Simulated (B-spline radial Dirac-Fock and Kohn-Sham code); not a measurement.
Z = 95 (americium), transition energy 316 keV. Method: a Dirac-Hartree-Slater potential of the neutral atom with a Latter tail (no hole, which puts coefficients of high multipoles low close above an edge), finite nucleus with surface currents. Computed with a radial B-spline solver. Subshells that would emit electrons below 1 keV are left out.

Question: A pure transition shows α(K) = 10.8, L1/L2 = 3.44 and L1/L3 = 1.12. What is its multipolarity?
A. E3
B. M2
C. M1
D. M4
E. M3
F. E1
G. E4
H. E2

Answer: D. For comparison, α(K), L1/L2, L1/L3 are E1 0.0300, 3.36, 5.78; E2 0.0715, 0.307, 0.892; E3 0.180, 0.176, 0.702; E4 0.439, 0.143, 0.658; M1 0.895, 7.27, 223; M2 2.46, 5.94, 13.0; M3 5.20, 4.38, 2.68.
